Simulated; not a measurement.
`C#C[SiH](F)Cl` + `C[O][GeH]([OH])[F]` → `C#C[SiH](Cl)OC` + `[OH][GeH]([F])[F]`  (redistribution)

Isolated molecules relaxed with PBE0-D4/def2-TZVP; ΔE leaves out vibrations. CBS: MP2 limit from def2 TZ/QZ plus the TZ coupled-cluster correction, frozen cores. DFT in def2-TZVPP. For Ge outer-core shells are correlated without core-valence functions, which leaves a few kJ/mol of doubt a bond. Scalar relativity is left out up to krypton. One conformer a species, not always the lowest.

`C#C[SiH](F)Cl`:

```xyz
7

C    -0.509   -1.922    0.131
C    -0.168   -0.768    0.061
Si    0.363    0.953   -0.090
F     1.124    1.373    1.236
Cl   -1.264    2.152   -0.301
H    -0.814   -2.942    0.197
H     1.267    1.154   -1.233
```

`C[O][GeH]([OH])[F]`:

Z-matrix (Å, degrees):
```
C
O 1 1.416
H 1 1.095 2 111.7
H 1 1.095 2 111.3 3 122.1
H 1 1.091 2 107.5 3 -119.1
Ge 2 1.746 1 120.6 3 -51.8
F 6 1.738 2 109.0 1 -65.2
O 6 1.758 2 110.5 1 48.8
H 6 1.520 2 108.4 1 174.9
H 8 0.961 6 112.0 2 -118.6
```

`C#C[SiH](Cl)OC`:

```xyz
11

C     0.198    1.371    2.275
C     0.254    0.399    1.564
Si    0.369   -1.061    0.484
Cl   -1.380   -2.108    0.708
O     0.584   -0.622   -1.062
C    -0.257    0.257   -1.782
H     0.147    2.228    2.908
H     1.497   -1.928    0.852
H    -1.241   -0.191   -1.944
H    -0.380    1.208   -1.253
H     0.209    0.448   -2.749
```

`[OH][GeH]([F])[F]`:

Cartesian coordinates in Å:
```
O 0.076 -1.384 0.149
Ge 0.231 0.329 -0.123
F -0.118 1.172 1.336
F -1.011 0.850 -1.194
H -0.785 -1.650 0.485
H 1.607 0.683 -0.653
```

| level | ΔE (eV) |
| --- | --- |
| B2PLYP | 0.04 |
| PBE0 | 0.03 |

**Question.** What does CCSD(T)/CBS give? (Estimate.)

**Answer.** The program gave: +0.07 eV. The listed levels differ from it by -0.03, -0.04 eV.

Largest T1 diagnostic among the species: 0.012.

CCSD(T)/CBS has its own doubt, a few kJ/mol and more with outer-core shells, so smaller differences from it don't rank the levels.

Wall-clock times of runs on species here (6 to 11 atoms): PBE0-D4/def2-TZVPP single point (4 runs), 2.1 to 14 s each on 2 threads, plus one NVIDIA H100 GPU for one of the runs; CCSD(T)/def2-TZVPP single point (4 runs), 2.1 to 35 s each on 2 threads, plus one NVIDIA H100 GPU for 3 of the runs; PBE0-D4/def2-TZVP relaxation (4 runs), 15 to 53 s each on 2 threads, plus one NVIDIA H100 GPU for 2 of the runs; PBE0-D4/def2-TZVP vibrational analysis (3 runs), 73 s to 2.8 min each on 2 to 4 threads. The processor was AMD EPYC 7R13 (where recorded). Some hosts and some GPUs were shared, so the times are rough. The program was a development build.
